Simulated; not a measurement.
Consider the redistribution: `CO[SiH](C)[SiH3]` + `[Na][Cl]` → `CO[SiH]([SiH3])Cl` + `[CH3][Na]`.

Program: an electronic-structure code. Geometries: PBE0-D4/def2-TZVP. ΔE: electronic, gas phase. CCSD(T)/CBS is the MP2 limit (def2-TZVPP, def2-QZVPP) plus CCSD(T) − MP2 in def2-TZVPP, frozen cores. DFT in def2-TZVPP. B3LYP here is the variant with VWN-RPA as its local correlation; programs differ in this. For Na outer-core shells are correlated without core-valence functions, which leaves a few kJ/mol of doubt a bond. One conformer a species, not always the lowest.

| level | ΔE (kcal/mol) | difference from CCSD(T)/CBS |
| --- | --- | --- |
| PBE-D4 | 35.6 | -5.0 |
| r2SCAN-D4 | 41.2 | 0.6 |
| PBE0-D4 | 39.8 | -0.8 |
| B3LYP-D4 | 38.1 | -2.5 |
| ωB97X-V | 41.9 | 1.3 |
| ωB97M-V | 39.4 | -1.2 |
| B2PLYP | 38.9 | -1.7 |
| PBE | 35.7 | -4.9 |
| r2SCAN | 41.1 | 0.5 |
| PBE0 | 39.9 | -0.7 |
| B3LYP | 38.4 | -2.2 |
| HF/def2-TZVPP | 47.3 | 6.7 |
| MP2/def2-TZVPP | 39.6 | -1.0 |
| SCS-MP2/def2-TZVPP | 40.1 | -0.5 |
| CCSD/def2-TZVPP | 41.2 | 0.6 |
| CCSD(T)/def2-TZVPP | 39.9 | -0.7 |
| HF/def2-QZVPP | 47.5 | 6.9 |
| MP2/def2-QZVPP | 40.0 | -0.6 |
| SCS-MP2/def2-QZVPP | 40.7 | 0.1 |
| HF/CBS(def2) | 47.5 | 6.9 |
| MP2/CBS(def2) | 40.3 | -0.3 |
| CCSD/CBS(def2) | 41.9 | 1.3 |
| CCSD(T)/CBS | 40.6 | 0 |

Largest T1 diagnostic among the species: 0.012.

In def2-TZVPP, CCSD(T) changes the Hartree–Fock value by −7.5 kcal/mol (the triples alone add −1.3 kcal/mol) and MP2 changes it by −7.8 kcal/mol. From PBE to PBE0 (25 % exact exchange), in def2-TZVPP and without D4, ΔE moves by +4.2 kcal/mol.

CCSD(T)/CBS has its own doubt, a few kJ/mol and more with outer-core shells, so smaller differences from it don't rank the levels.

Wall-clock times of runs on species here (2 to 15 atoms): PBE-D4/def2-TZVPP single point (4 runs), 0.5 to 4.6 s each on 2 to 4 threads, plus one NVIDIA H100 GPU for one of the runs; MP2/def2-QZVPP single point (2 runs), 11 to 25 s each on 2 to 4 threads, plus one NVIDIA H100 GPU for one of the runs. They ran on AMD EPYC 7R13 or Arm Neoverse V2 (where recorded). Some hosts and some GPUs were shared, so the times are rough. The program was a development build.
